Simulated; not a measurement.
C, 6 electrons, occupied as [He] 2s2 2p2.

Method: non-relativistic Kohn-Sham, TPSS, spin-polarised, spherical densities, point nucleus; open shells are filled with parallel spins first; meta-GGA in the generalised Kohn-Sham scheme; computed with a radial shooting solver on a logarithmic mesh with Libxc functionals.

Energy parts (eV):
| part | energy |
|---|---|
| total | -1030.101 |
| kinetic | 1026.664 |
| electron-nucleus | -2399.652 |
| Hartree | 484.607 |
| exchange-correlation | -141.720 |

Orbitals (lengths in bohr, moments of r in powers of bohr; r(max) is where P^2 peaks):
orbital  occ.  eigenvalue (eV)    <r^2>  r(max)
1s up       1        -275.6186  0.09890  0.1744
1s down     1        -274.7218  0.09797  0.1743
2s up       1         -15.1243    2.883   1.199
2s down     1         -11.9987    3.165   1.242
2p up       2          -6.1642    3.913   1.182
2p down     0          -3.2700    5.417   1.308

The highest occupied level is 2p up at -6.164 eV. Virial ratio -V/T = 2.00335. The spin density at the nucleus is 0.0270 e/bohr^3 (1s -0.2535, 2s 0.2805), a Fermi contact field of 1.41 T. Summed over all electrons, <r^2> = 14.07 bohr^2, which gives a Langevin (diamagnetic) susceptibility term of -11.1 x 10^-6 cm^3/mol. For comparison, the ionisation energy in NIST's Atomic Spectra Database is 11.260 eV (measured). In exact Kohn-Sham theory the highest level is minus the ionisation energy, but local and semilocal functionals leave it too shallow, through self-interaction and a potential that decays too fast; potentials with the right tail come closer. The electron density at the nucleus is 127.8 e/bohr^3. The density falls to 0.001 e/bohr^3 at r = 3.62 bohr. Spin moment in Bohr magnetons: 2.

The calculation behind this took 0.18 s (wall time) on one thread (processor not recorded).
